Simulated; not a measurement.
Results of a calculation; reference values are marked as such.
The gallium ion Ga3+, 28 electrons, occupied as [Ne] 3s2 3p5.5 3d10 4d0.5 (fractional occupations, a model configuration). Level of theory: non-relativistic Kohn-Sham, SCAN, spin-polarised, spherical densities, point nucleus; open shells are filled with parallel spins first; meta-GGA in the generalised Kohn-Sham scheme (a radial shooting solver on a logarithmic mesh with Libxc functionals).

X-ray form factor f0, the Fourier transform of the density (f0(0) = 28):

sin(theta)/lambda (1/angstrom)  f0 (electrons)
0.05                                    27.688
0.1                                     26.866
0.15                                    25.737
0.2                                     24.421
0.25                                    22.968
0.3                                     21.422
0.4                                     18.278
0.5                                     15.389
0.6                                     12.962
0.8                                      9.576
1                                        7.677
1.25                                     6.391
1.5                                      5.558
2                                        4.165

Time and hardware: the run behind this needed 0.15 s on one thread (processor not recorded).
